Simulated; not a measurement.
Fe tetrafluorophthalocyanine (C32H12F4FeN8), relaxed as a triplet with UKS PBE-D4/def2-SVP, starting from the force-field geometry. Force threshold 0.03 eV/Å.

Single mean-field runs in def2-SVP are fitted with def2-universal-jkfit.

Start:

Cartesian coordinates in Å:
```
F -6.993 0.895 3.689
C -5.763 1.209 3.242
C -5.194 2.460 3.451
C -3.922 2.765 2.955
C -3.208 1.782 2.237
C -3.764 0.534 2.001
C -5.037 0.216 2.502
C -2.843 -0.232 1.272
N -3.011 -1.550 0.855
C -2.126 -2.322 0.087
N -0.817 -1.879 -0.334
C -0.217 -2.940 -1.047
N 1.041 -2.891 -1.646
C 1.942 -1.828 -1.625
N 1.695 -0.574 -1.043
C 2.861 0.224 -1.265
N 3.009 1.564 -0.814
C 2.094 2.316 -0.080
N 0.845 1.875 0.359
C 0.224 2.938 1.035
N -1.038 2.899 1.631
C -1.939 1.835 1.633
N -1.724 0.546 1.052
C 1.125 4.030 1.042
C 1.023 5.308 1.591
C 2.080 6.193 1.455
F 2.002 7.452 1.961
C 3.234 5.832 0.739
C 3.318 4.540 0.183
C 2.271 3.646 0.333
C 3.773 -0.538 -2.014
C 5.032 -0.227 -2.496
C 5.747 -1.193 -3.225
F 6.978 -0.911 -3.697
C 5.207 -2.449 -3.443
C 3.941 -2.756 -2.972
C 3.220 -1.808 -2.238
C -1.132 -4.004 -1.053
C -1.023 -5.302 -1.603
C -2.068 -6.202 -1.444
F -2.004 -7.447 -1.965
C -3.229 -5.814 -0.745
C -3.339 -4.535 -0.199
C -2.270 -3.635 -0.333
H -5.739 3.186 3.999
H -3.485 3.750 3.136
H -5.474 -0.757 2.310
H 0.140 5.592 2.130
H 4.043 6.531 0.617
H 4.236 4.231 -0.354
H 5.459 0.760 -2.323
H 5.745 -3.196 -4.005
H 3.498 -3.727 -3.128
H -0.146 -5.607 -2.140
H -4.062 -6.540 -0.614
H -4.216 -4.247 0.361
Fe 0.003 0.003 -0.013
```

```
step  energy (eV)  largest force component (eV/Å)  SCF passes
   1  -90444.0407                           5.735          94
   2  -90446.6967                           2.171          61
   3  -90447.0315                           0.244          56
   4  -90447.0498                           0.094          48
   5  -90447.0516                           0.045          47
   6  -90447.0520                           0.012          34
```

Force components are those of the run's own axes.

End:

```xyz
57

F    -6.868    0.889    3.635
C    -5.642    1.156    3.153
C    -5.098    2.438    3.395
C    -3.826    2.761    2.913
C    -3.128    1.776    2.195
C    -3.691    0.501    1.965
C    -4.964    0.161    2.440
C    -2.707   -0.254    1.199
N    -2.913   -1.501    0.807
C    -2.018   -2.182    0.111
N    -0.770   -1.746   -0.315
C    -0.181   -2.795   -1.010
N     1.009   -2.814   -1.587
C     1.820   -1.767   -1.564
N     1.587   -0.532   -0.969
C     2.709    0.253   -1.196
N     2.914    1.500   -0.805
C     2.020    2.182   -0.109
N     0.771    1.746    0.317
C     0.182    2.795    1.011
N    -1.008    2.814    1.588
C    -1.819    1.767    1.565
N    -1.586    0.532    0.970
C     1.079    3.942    1.032
C     0.947    5.219    1.595
C     2.029    6.086    1.416
F     1.963    7.326    1.933
C     3.198    5.720    0.712
C     3.313    4.440    0.156
C     2.238    3.554    0.325
C     3.693   -0.502   -1.963
C     4.966   -0.163   -2.438
C     5.643   -1.158   -3.151
F     6.870   -0.893   -3.632
C     5.098   -2.440   -3.394
C     3.825   -2.762   -2.913
C     3.129   -1.777   -2.194
C    -1.079   -3.942   -1.032
C    -0.948   -5.217   -1.598
C    -2.031   -6.084   -1.421
F    -1.968   -7.323   -1.941
C    -3.200   -5.718   -0.716
C    -3.314   -4.439   -0.157
C    -2.238   -3.554   -0.324
H    -5.700    3.161    3.965
H    -3.378    3.751    3.086
H    -5.411   -0.827    2.267
H     0.048    5.527    2.146
H     4.003    6.463    0.618
H     4.213    4.132   -0.396
H     5.414    0.825   -2.264
H     5.700   -3.163   -3.964
H     3.376   -3.750   -3.086
H    -0.050   -5.525   -2.150
H    -4.006   -6.460   -0.624
H    -4.213   -4.131    0.394
Fe    0.001    0.000    0.001
```

By distances, no bond broke or formed. The bond that changes most is N23–Fe57, from 2.10 to 1.93 Å (atoms count from 1).

No frequencies were taken in this run, so the end may be a saddle point.

Run time 59 s (4 threads of AMD EPYC 7R13 on a shared host and a share (37 GiB) of an NVIDIA H100 80GB HBM3), peak host memory 1.2 GiB.
